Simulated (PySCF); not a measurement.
Isomers of C5H15ClSi2, mass 166.040 u with the commonest isotopes. Method: PBE0/pcSseg-1 in PySCF (dipole) on a GFN2-xTB geometry, gas phase. One conformer each, none proved a minimum here; rigid rotors.

**Question.** Order these by out-of-plane moment Σ m c² = (Ia + Ib − Ic)/2, smallest first.
A. `[CH3:1][CH:2]([CH3:3])[SiH2:4][C@H:5]([Cl:6])[CH2:7][SiH3:8]` with C1–C2–Si4–C5 -62°, C2–Si4–C5–Cl6 -65°, Si4–C5–C7–Si8 170°
B. `[CH3:1][CH:2]([CH3:3])[Si@H:4]([CH3:5])[SiH2:6][CH2:7][Cl:8]` with C1–C2–Si4–C5 69°, C2–Si4–Si6–C7 -155°, Si4–Si6–C7–Cl8 -56°
C. `C[Si](C)(C)[Si](C)(C)Cl`

**Answer.** B (57.44 u·Å²), A (79.93 u·Å²), C (160.11 u·Å²).

**Question.** Order these by radius of gyration √(Σ m r²/M), largest first.
A. `[CH3:1][CH:2]([CH3:3])[Si@H:4]([CH3:5])[SiH2:6][CH2:7][Cl:8]` with C1–C2–Si4–C5 69°, C2–Si4–Si6–C7 -155°, Si4–Si6–C7–Cl8 -56°
B. `C[Si](C)(C)[Si](C)(C)Cl`
C. `[CH3:1][CH:2]([CH3:3])[SiH2:4][C@H:5]([Cl:6])[CH2:7][SiH3:8]` with C1–C2–Si4–C5 -62°, C2–Si4–C5–Cl6 -65°, Si4–C5–C7–Si8 170°

**Answer.** C (2.589 Å), A (2.556 Å), B (2.281 Å).

**Question.** Order these by rotational constant A, smallest first.
A. `C[Si](C)(C)[Si](C)(C)Cl`
B. `[CH3:1][CH:2]([CH3:3])[Si@H:4]([CH3:5])[SiH2:6][CH2:7][Cl:8]` with C1–C2–Si4–C5 69°, C2–Si4–Si6–C7 -155°, Si4–Si6–C7–Cl8 -56°
C. `[CH3:1][CH:2]([CH3:3])[SiH2:4][C@H:5]([Cl:6])[CH2:7][SiH3:8]` with C1–C2–Si4–C5 -62°, C2–Si4–C5–Cl6 -65°, Si4–C5–C7–Si8 170°

**Answer.** A (1367 MHz), B (2131 MHz), C (2420 MHz).

```
                     SMILES  point group  Ia (u·Å²)  Ib (u·Å²)  Ic (u·Å²)      κ  μa (D)  μb (D)  μc (D)
    CC(C)[Si@H](C)[SiH2]CCl           C1     237.12     905.12    1027.37  -0.92    1.34    1.06    0.42
    C[Si](C)(C)[Si](C)(C)Cl           Cs     369.60     654.23     703.61  -0.83    1.59    1.56    0.00
CC(C)[SiH2][C@H](Cl)C[SiH3]           C1     208.86     983.87    1032.87  -0.97    1.07    1.37    0.54
```

Time and hardware: 3 timed runs behind this (PBE0/pcSseg-1 NMR shielding; inputs of 23 atoms) needed 58 to 92 s of wall time each, on one thread of Arm Neoverse N1 (where recorded). Some hosts were shared with other jobs, which can slow a run.
